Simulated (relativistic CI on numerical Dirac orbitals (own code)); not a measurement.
# Forbidden lines of Og96+

Method of calculation: Dirac-Coulomb-Breit CI, orbitals from a KLI potential per configuration, model QED, unscaled Slater integrals (own radial code, finite nucleus).

Configurations in the expansion (outside the closed core [Ne]): 3s2 3p6 3d4, 3s2 3p5 3d5, 3s2 3p4 3d6, 3s 3p6 3d5, 3p6 3d6, 3s2 3p6 3d3 4s, 3s 3p5 3d6, 3s2 3p6 3d3 4p, 3s2 3p6 3d3 4d, 3s2 3p5 3d4 4s, 3s2 3p6 3d3 4f, 3s2 3p6 3d2 4s2, 3s2 3p6 3d2 4s 4p, 3s2 3p6 3d2 4s 4d, 3s2 3p5 3d3 4s2, 3s2 3p6 3d2 4p2. Levels of other configurations are missing.

| λ vac (Å) | Lower | Upper | Type | A (s⁻¹) | gf | Branching (%) |
| --- | --- | --- | --- | --- | --- | --- |
| 18.456 | 3s2 3p6 3d4 3F_3 [5] | 3s2 3p6 3d4 3F_4 [21] | M1 | 6.22e+08 | 2.86e-04 | 98.9 |
| 18.689 | 3s2 3p6 3d4 3F_3 [5] | 3s2 3p6 3d4 3F_2 [20] | M1 | 1.66e+09 | 4.35e-04 | 75.9 |
| 19.105 | 3s2 3p6 3d4 1G_4 [3] | 3s2 3p6 3d4 3F_3 [16] | M1 | 1.12e+09 | 4.27e-04 | 70.2 |
| 19.146 | 3s2 3p6 3d4 5D_2 [9] | 3s2 3p6 3d4 5D_3 [48] | M1 | 2.96e+09 | 1.14e-03 | 55.5 |
| 19.292 | 3s2 3p6 3d4 3H_5 [12] | 3s2 3p6 3d4 3H_6 [50] | M1 | 1.13e+09 | 8.22e-04 | 52.7 |
| 19.337 | 3s2 3p6 3d4 1I_6 [14] | 3s2 3p6 3d4 3H_6 [50] | M1 | 1.01e+09 | 7.37e-04 | 47.1 |
| 19.353 | 3s2 3p6 3d4 3H_4 [11] | 3s2 3p6 3d4 5D_4 [45] | M1 | 3.38e+09 | 1.71e-03 | 69.7 |
| 19.359 | 3s2 3p6 3d4 3P_1 [2] | 3s2 3p6 3d4 5D_0 [10] | M1 | 5.29e+09 | 2.98e-04 | 100.0 |
| 19.447 | 3s2 3p6 3d4 5D_3 [13] | 3s2 3p6 3d4 5D_3 [48] | M1 | 1.77e+09 | 7.04e-04 | 33.3 |
| 19.457 | 3s2 3p6 3d4 3P_1 [2] | 3s2 3p6 3d4 5D_2 [9] | M1 | 3.47e+09 | 9.84e-04 | 81.1 |
| 19.457 | 3s2 3p6 3d4 1D_2 [4] | 3s2 3p6 3d4 3D_1 [18] | M1 | 2.25e+09 | 3.83e-04 | 99.8 |
| 19.551 | 3s2 3p6 3d4 5D_3 [13] | 3s2 3p6 3d4 5D_4 [45] | M1 | 1.04e+09 | 5.37e-04 | 21.5 |
| 19.642 | 3s2 3p6 3d4 1G_4 [3] | 3s2 3p6 3d4 3H_5 [12] | M1 | 1.23e+09 | 7.83e-04 | 99.9 |
| 19.751 | 3s2 3p5 3d5 3P°_2 [7] | 3s2 3p5 3d5 3P°_1 [31] | M1 | 2.46e+09 | 4.31e-04 | 2.2 |
| 19.767 | 3s2 3p6 3d4 3G_4 [17] | 3s2 3p6 3d4 3G_5 [51] | M1 | 1.02e+09 | 6.56e-04 | 37.5 |
| 19.835 | 3s2 3p6 3d4 1G_4 [3] | 3s2 3p6 3d4 3H_4 [11] | M1 | 2.44e+09 | 1.29e-03 | 89.7 |
| 19.870 | 3s2 3p6 3d4 3P_0 [1] | 3s2 3p6 3d4 3P_1 [2] | M1 | 2.71e+09 | 4.81e-04 | 100.0 |
| 20.033 | 3s2 3p6 3d4 1D_2 [4] | 3s2 3p6 3d4 5D_3 [13] | M1 | 1.11e+09 | 4.69e-04 | 41.5 |
| 20.192 | 3s2 3p6 3d4 3F_3 [5] | 3s2 3p6 3d4 5D_3 [13] | M1 | 1.53e+09 | 6.54e-04 | 56.9 |
| 20.209 | 3s2 3p5 3d5 3F°_4 [6] | 3s2 3p5 3d5 7P°_4 [24] | M1 | 2.67e+09 | 1.47e-03 | 2.0 |

Terms are leading LS components. Brackets give the number of a level in order of energy, since labels repeat. The list gives strong lines, with weight on those to low levels, among the lowest 200 of 2496 levels, so that lines to higher ones, which can be the strongest, are missing. Levels whose partners in the same complex of configurations lie outside the list can be far off, and so can their lines. Rates are taken at the computed energies, electric ones in the length gauge.

At this charge energies of transitions that change n are usually good to better than 1 %, and those within a shell (Δn = 0) to a few per cent.

LS names give the leading component of a level, which can be under half, so a name can repeat, a term be missing and a line seem to break the LS rules.

Time and hardware: the run behind this took 1 s (wall time) on one thread (processor not recorded).
